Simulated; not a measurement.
Consider the formal exchange of groups at a C–N bond: `CC(N)CN` + `[AlH3]` → `C[CH]([AlH2])CN` + NH₃.

Program: an electronic-structure code. Geometries: PBE0-D4/def2-TZVP. ΔE: electronic, gas phase. CBS: MP2 limit from def2 TZ/QZ plus the TZ coupled-cluster correction, frozen cores. This one scheme is used for every species. DFT in def2-TZVPP. B3LYP here is the variant with VWN-RPA as its local correlation; programs differ in this. Each species was taken in one conformer, which may not be the lowest.

(1) Is it downhill or uphill in electronic energy at CCSD(T)/CBS, and by how much? (Best estimate.)

(2) What do these levels give: ωB97X-V, B2PLYP, r2SCAN, B3LYP, MP2/def2-QZVPP, HF/CBS(def2)? (An estimate is asked.)

Largest T1 diagnostic among the species: 0.009.

Answers

(1) The program gave: Downhill: ΔE = -9.8 kcal/mol.

(2) The program gave: ωB97X-V -7.8, B2PLYP -9.1, r2SCAN -9.6, B3LYP -8.9, MP2/def2-QZVPP -10.5, HF/CBS(def2) -5.8 kcal/mol.

In def2-TZVPP, CCSD(T) changes the Hartree–Fock value by −3.0 kcal/mol (the triples alone add −0.3 kcal/mol) and MP2 changes it by −4.2 kcal/mol.

Wall times of runs on species here (4 to 15 atoms): PBE0-D4/def2-TZVPP single point (4 runs), 0.35 to 3.9 s each; CCSD(T)/def2-TZVPP single point (4 runs), 0.85 s to 14 min each. They ran on 2 to 4 threads of various AMD EPYC, Arm Neoverse and Intel Xeon processors (where recorded). Some hosts were shared with other jobs. The program was a development build.
